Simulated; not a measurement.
Ionisation ladder of californium, from Cf63+ to Cf74+. Each ion is in the ground configuration listed by NIST, and IE = E(next ion) - E(this ion). All-electron calculation, scalar-relativistic Kohn-Sham, PBE, spin-polarised, spherical densities, finite nucleus; open shells are filled with parallel spins first (spin-orbit coupling, left out, can overturn this in heavy ions); Fermi nuclear charge, rms radius 5.84 fm (estimated from 0.836 A^(1/3) + 0.57 fm). Program: a radial shooting solver on a logarithmic mesh with Libxc functionals.

| species | configuration | E (hartree) | IE, Delta-SCF (eV) | -e(HOMO) (eV) | HOMO | <r> HOMO (bohr) | IE, NIST (eV) | kind | error (eV) |
|---|---|---|---|---|---|---|---|---|---|
| Cf63+ | [Ar] 3d10 4s2 4p5 | -29540.2058 | 4523.4 | 4487.4 | 4p down | 0.278 | 4407 | theory | +116.4 |
| Cf64+ | [Ar] 3d10 4s2 4p4 | -29373.9745 | 4602.1 | 4566.6 | 4p down | 0.277 | 4494 | theory | +108.1 |
| Cf65+ | [Ar] 3d10 4s2 4p3 | -29204.8493 | 4703.9 | 4666.8 | 4p up | 0.275 | 4570 | theory | +133.9 |
| Cf66+ | [Ar] 3d10 4s2 4p2 | -29031.9844 | 4784.9 | 4748.1 | 4p up | 0.274 | 5100 | theory | -315.1 |
| Cf67+ | [Ar] 3d10 4s2 4p1 | -28856.1412 | 4865.0 | 4828.6 | 4p up | 0.273 | 5190 | theory | -325.0 |
| Cf68+ | [Ar] 3d10 4s2 | -28677.3549 | 5460.7 | 5422.0 | 4s | 0.259 | 5430 | theory | +30.7 |
| Cf69+ | [Ar] 3d10 4s1 | -28476.6777 | 5554.1 | 5515.0 | 4s up | 0.259 | 5520 | theory | +34.1 |
| Cf70+ | [Ar] 3d10 | -28272.5679 | 8836.5 | 8751.1 | 3d | 0.123 | 8730 | theory | +106.5 |
| Cf71+ | [Ar] 3d9 | -27947.8343 | 9020.2 | 8934.4 | 3d down | 0.123 | 8900 | theory | +120.2 |
| Cf72+ | [Ar] 3d8 | -27616.3495 | 9204.7 | 9118.5 | 3d down | 0.122 | 9090 | theory | +114.7 |
| Cf73+ | [Ar] 3d7 | -27278.0836 | 9389.8 | 9303.4 | 3d down | 0.122 | 9290 | theory | +99.8 |
| Cf74+ | [Ar] 3d6 | -26933.0139 | 9575.3 | 9488.7 | 3d down | 0.121 | 9480 | theory | +95.3 |

Reference values: NIST Atomic Spectra Database (exp. = measured, semi-emp. = semi-empirical, theory = theoretical value adopted there). The ionisation energy per charge of the ion left behind rises most, in proportion, at Cf70+ ([Ar] 3d10), from 79.344 to 124.46 eV. Open shells are spherical and high-spin; term and fine-structure splittings are not resolved. Spin-orbit splitting is averaged out at the scalar-relativistic level.

Run times: 13 timed runs behind this took 0.12 to 3.2 s of wall time each (median 0.14 s), on one thread (processor not recorded).
